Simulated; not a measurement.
H10Si5, charge -1, doublet, at a GFN2-xTB geometry (a state made from the parent by changing its charge; the spin is typed, not shown lowest) (a gas-phase anion, which may not be bound at this level). Base run: HF/def2-SV(P).

Input for the program:
Input:
```yaml
crystal:
  periodic: [false, false, false]
  atoms:
    - {symbol: Si, position_ang: [0.95754715, 1.34339082, 1.09853405]}
    - {symbol: Si, position_ang: [1.79918819, -0.67510847, 0.37619988]}
    - {symbol: Si, position_ang: [0.23339394, -1.65177294, -0.99528035]}
    - {symbol: Si, position_ang: [-1.65561408, -0.34099255, -0.98845436]}
    - {symbol: Si, position_ang: [-1.33965070, 1.36082810, 0.53090053]}
    - {symbol: H, position_ang: [0.88350021, 1.29925864, 2.60848582]}
    - {symbol: H, position_ang: [2.15431530, 2.28843441, 1.11151679]}
    - {symbol: H, position_ang: [2.32152697, -1.68543339, 1.33702343]}
    - {symbol: H, position_ang: [3.05469619, -0.46060123, -0.39061996]}
    - {symbol: H, position_ang: [-0.05401588, -3.05462723, -0.61303891]}
    - {symbol: H, position_ang: [0.75209162, -1.88578642, -2.36382099]}
    - {symbol: H, position_ang: [-2.82429245, -1.17000945, -0.59190902]}
    - {symbol: H, position_ang: [-2.07472770, -0.06121157, -2.38946918]}
    - {symbol: H, position_ang: [-1.44463035, 2.67196513, -0.21561395]}
    - {symbol: H, position_ang: [-2.69656681, 1.54918175, 1.20084944]}
basis:
  gaussian:
    orbitals: def2-SV_P_.json
hamiltonian:
  xc: hf
total_charge: -1
magnetization: {spin_polarized: true, initial_magnetization: 1}
```
The basis file holds def2-SV(P) in the JSON format of the Basis Set Exchange.

Each row names what was changed in the base input (with any setting that the change needs).

```json
[
 {"change": "base", "ΔE vs base (kcal/mol)": "0.000", "<S^2>": "0.771"},
 {"change": "charge = -2; multiplicity = 1", "ΔE vs base (kcal/mol)": "[?]", "<S^2>": "0.000"},
 {"change": "charge = 0; multiplicity = 1", "ΔE vs base (kcal/mol)": "3.79", "<S^2>": "0.000"},
 {"change": "charge = 0; multiplicity = 3", "ΔE vs base (kcal/mol)": "95.5", "<S^2>": "2.022"},
 {"change": "charge = 1; multiplicity = 2", "ΔE vs base (kcal/mol)": "215.2", "<S^2>": "0.780"},
 {"change": "reference = restricted open-shell", "ΔE vs base (kcal/mol)": "2.25", "<S^2>": "0.750"},
 {"change": "charge = -1; multiplicity = 4", "ΔE vs base (kcal/mol)": "[?]", "<S^2>": "[?]"},
 {"change": "charge = -1; multiplicity = 6", "ΔE vs base (kcal/mol)": "255.9", "<S^2>": "8.793"}
]
```

Question: Complete the blanks.

Answer: 
- charge = -2; multiplicity = 1, ΔE vs base (kcal/mol): 117.2
- charge = -1; multiplicity = 4, ΔE vs base (kcal/mol): 129.3
- charge = -1; multiplicity = 4, <S^2>: 3.783

All states are at the same geometry, so the differences are vertical. Another spin state of an ion may lie lower. Anions depend strongly on diffuse functions, and one that lies above the neutral species isn't bound at this level. A row whose <S^2> is well above S(S+1) is a mixture of spin states.
